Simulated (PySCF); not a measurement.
Isomers C₅H₁₁NSi₂:

A. `N#C[C@H]1C[Si@H](C[SiH3])C1`
B. SMILES C=C[SiH2]N([SiH3])C1=CC1
C. `N#CC/C=C\C[SiH2][SiH3]`

Spectrum 1. ¹H NMR (500 MHz, computed): δ 6.17 (m, 1H), 5.66 (m, 1H), 3.96 (m, 2H), 3.45 (t, 3H), 2.93 (d, 2H), 2.06 (m, 2H). ¹³C{¹H} NMR (computed): δ 143.0 (CH), 124.3 (CH), 121.4 (C), 15.4 (CH2), 14.2 (CH2).

Spectrum 2. ¹H NMR (500 MHz, computed): δ 6.61 (m, 1H), 6.26 (m, 1H), 6.06 (m, 1H), 5.37 (t, 1H), 5.20 (d, 2H), 4.83 (s, 3H), 1.52 (m, 2H). ¹³C{¹H} NMR (computed): δ 144.3 (CH2), 142.4 (CH), 133.0 (C), 74.1 (CH), 13.2 (CH2).

Spectrum 3. ¹H NMR (500 MHz, computed): δ 5.23 (m, 1H), 3.97 (t, 3H), 3.04 (m, 1H), 1.87 (m, 2H), 1.87 (m, 2H), 0.09 (m, 2H). ¹³C{¹H} NMR (computed): δ 129.8 (C), 21.7 (CH2), 18.2 (CH), -6.1 (CH2).

No solvent model, a single conformation, fast rotation and ring inversion assumed for equivalent nuclei, relativity neglected. Coordinates at the GFN2-xTB level; σ from GIAO-PBE0/pcSseg-1; PySCF 2.14.

Referencing at the same level of theory: ¹H, ¹³C against TMS. Where no couplings were computed, multiplicities follow the n + 1 count of equivalent neighbours, and m marks all less simple cases (inequivalent or close neighbours, rings, F or P nearby). Shifts are as computed. Against solution values, carbons near 30 ppm lie about +3 ppm off and those near 130 ppm about +5 ppm. Of 1211 compounds with measured shifts, 218 miss one by over three times the rms of a fit or turn the order of signals round; such compounds aren't used in these exercises.

Question: Match each spectrum to its structure.

Answer: 1–C, 2–B, 3–A.

- Spectrum 1 (C): 5 ¹³C signals; δC 143.0 is an alkene CH; δC 124.3 is an alkene CH.
- Spectrum 2 (B): 5 ¹³C signals; δC 144.3 is a terminal =CH2 carbon; δC 142.4 is an alkene CH.
- Spectrum 3 (A): 4 ¹³C signals; δC 129.8 is a nitrile carbon; δC 18.2 is an sp3 CH α to a nitrile.

Time and hardware: 3 timed runs behind this (PBE0/pcSseg-1 NMR shielding; inputs of 19 atoms) needed 21 to 65 s of wall time each, on one thread of AMD EPYC 9B45 or Arm Neoverse V1. The hosts were shared, so the times are rough.
